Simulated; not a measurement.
Reaction (ligand exchange at a B–C bond): `BCC(C)=O` + `C[SiH2]N[SiH3]` → `BN([SiH3])[SiH2]C` + acetone

Program: an electronic-structure code. Geometries: PBE0-D4/def2-TZVP. ΔE: electronic, gas phase. CCSD(T)/CBS is the MP2 limit (def2-TZVPP, def2-QZVPP) plus CCSD(T) − MP2 in def2-TZVPP, frozen cores. DFT in def2-TZVPP. B3LYP here is the variant with VWN-RPA as its local correlation; programs differ in this. HSE06 is defined as in plane-wave codes. One conformer a species, not always the lowest.

(1) Is it downhill or uphill in electronic energy at CCSD(T)/CBS, and by how much? (Best estimate.)

(2) What do these levels give: B3LYP-D4, r2SCANh-D4, r2SCAN0-D4, BHLYP-D4, BLYP, PBE0, HSE06, RPA@PBE/def2-TZVPP, HF/def2-SVP, HF/def2-TZVPP, CCSD(T)/def2-TZVPP, HF/CBS(def2)? (Best estimate.)

Largest T1 diagnostic among the species: 0.014.

## Answers

(1) The calculation gave: Downhill: ΔE = -123.6 kJ/mol.

(2) The program gave: B3LYP-D4 -124.8, r2SCANh-D4 -121.2, r2SCAN0-D4 -121.1, BHLYP-D4 -124.2, BLYP -119.9, PBE0 -118.5, HSE06 -118.6, RPA@PBE/def2-TZVPP -127.7, HF/def2-SVP -122.2, HF/def2-TZVPP -115.6, CCSD(T)/def2-TZVPP -125.9, HF/CBS(def2) -115.7 kJ/mol.

Leaving LDA and LC-ωPBE aside and taking each functional with its dispersion term where it has one, the values, not all of them listed here, spread over 7.1 kJ/mol, from BLYP-D4 to B97M-V. LDA lies −5.9 kJ/mol from PBE without D4. At CCSD(T), def2-SVP lies −16.1 kJ/mol from the extrapolated value and def2-TZVPP −2.3 kJ/mol. The D4 term adds −4.8 kJ/mol with B3LYP and −2.6 kJ/mol with PBE0; it sums over pairs of atoms, weighted by their polarisabilities, and B3LYP, whose exchange is more repulsive, gets the larger term.

Wall times of runs on species here (10 to 15 atoms): BLYP-D4/def2-TZVPP single point (4 runs), 1.4 to 2.9 s each on 2 to 4 threads, plus one NVIDIA H100 GPU for one of the runs; PBE0-D4/def2-TZVP vibrational analysis (4 runs), 90 s to 2.3 min each on 2 to 4 threads, plus one NVIDIA H100 GPU for one of the runs. They ran on AMD EPYC 7R13 or Intel Xeon Platinum 8488C (where recorded). Some hosts and some GPUs were shared with other jobs. The program was a development build.
